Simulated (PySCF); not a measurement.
**Bk⁸¹⁺: ionisation energy**

Bk⁸¹⁺ [Ne] 3s2 3p4 (3P) → Bk⁸²⁺ [Ne] 3s2 3p3 (4S), as a difference of total energies. All numbers are calculated (PySCF 2.14, scalar relativity by spin-free X2C-1e, in an uncontracted even-tempered set (16 s from 29 bohr⁻², ratio 2.5; 13 p from 37 bohr⁻², ratio 2.5; 4 d from 150 bohr⁻², ratio 2.7; 4 f from 220 bohr⁻², ratio 2.7)). Correlated levels: outer shells: 1s2 frozen; virtual orbitals above 40 to 60 times the deepest correlated orbital energy dropped. The calculations carry no spin-orbit coupling.

```
                method  ionisation energy (eV)
                   UHF                 11750.7
    MP2 (outer shells)                 11752.1
SCS-MP2 (outer shells)                 11752.2
   CCSD (outer shells)                 11752.1
CCSD(T) (outer shells)                 11752.1
```

Spin-orbit coupling is strong in these open shells (close to jj coupling). The scalar numbers leave it out and a first-order estimate fails, so it can dominate the gap to the real levels.

The ground level that NIST lists for one species does not belong to the high-spin term computed here, so part of any gap is the choice of state.

Breit and QED terms and the two-electron picture change are absent.

For comparison: 11380 ± 160 eV (theoretical estimate listed by NIST; NIST Atomic Spectra Database, ionization energies).
